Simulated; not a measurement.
Reactions of `[AlH2][O]CS[SiH3]`.

Calculated with an electronic-structure code (gas phase, PBE0-D4/def2-TZVP geometries, no zero-point term in ΔE). CCSD(T)/CBS is the MP2 limit (def2-TZVPP, def2-QZVPP) plus CCSD(T) − MP2 in def2-TZVPP, frozen cores. This one scheme is used for every species. Double bonds are as drawn, so ΔE can hold a change between cis and trans. Functionals use def2-TZVPP. For As outer-core shells are correlated without core-valence functions, which leaves a few kJ/mol of doubt a bond. Scalar relativity is left out up to krypton. One conformer a species, not always the lowest. Close contacts that the SMILES don't draw, and that count in the energies: S···Al 2.50 Å in `[AlH2][O]CS[SiH3]`; S···Al 2.54 Å in `[AlH2][O]CS`.

| reaction | PBE0-D4 (kJ/mol) | MP2/CBS(def2) (kJ/mol) |
| --- | --- | --- |
| `[AlH2][O]CS[SiH3]` + `NCN` → `NC[NH][AlH2]` + `OCS[SiH3]` | 65 | 63 |
| `[AlH2][O]CS[SiH3]` + H₂S → `[SiH3]SCS` + `[OH][AlH2]` | -5 | -24 |
| `[AlH2][O]CS[SiH3]` + `F/C=C\S` → `F/C=C/[S][AlH2]` + `OCS[SiH3]` | 50 | 52 |
| `[AlH2][O]CS[SiH3]` + `BBO` → `BB[O][AlH2]` + `OCS[SiH3]` | 30 | 25 |
| `[AlH2][O]CS[SiH3]` + NH₃ → `NCS[SiH3]` + `[OH][AlH2]` | 23 | 12 |
| `[AlH2][O]CS[SiH3]` + `C=N[SiH2]C` → `C=N[SiH](C)[SiH3]` + `[AlH2][O]CS` | 53 | 71 |
| `[AlH2][O]CS[SiH3]` + `N[AsH2]` → `[SiH3]N[AsH2]` + `[AlH2][O]CS` | 8 | 3 |
| `[AlH2][O]CS[SiH3]` + `N[SiH3]` → `[AlH2][NH][SiH3]` + `OCS[SiH3]` | 56 | 54 |
| `[AlH2][O]CS[SiH3]` + `C[SiH](N)Cl` → `C[SiH](Cl)[NH][AlH2]` + `OCS[SiH3]` | 59 | 56 |
| `[AlH2][O]CS[SiH3]` + `BN[SiH2]Cl` → `BN([SiH3])[SiH2]Cl` + `[AlH2][O]CS` | 24 | 17 |

(1) Give the CCSD(T)/CBS values in the same order. (An estimate is asked.)

Largest T1 diagnostic: 0.014, for `BB[O][AlH2]`.

## Answers

(1) The calculation gave: 61, -16, 55, 23, 14, 62, 2, 51, 54, 16 kJ/mol.

Wall-clock times of runs on species here (3 to 14 atoms): PBE0-D4/def2-TZVPP single point (24 runs), 0.25 to 7 s each on 2 to 4 threads; PBE0-D4/def2-TZVP vibrational analysis (20 runs), 2.9 s to 3.9 min each on 2 to 4 threads, plus one NVIDIA H100 GPU for one of the runs. They ran on various AMD EPYC, Arm Neoverse and Intel Xeon processors (where recorded). Some hosts and some GPUs were shared with other jobs. The program was a development build.
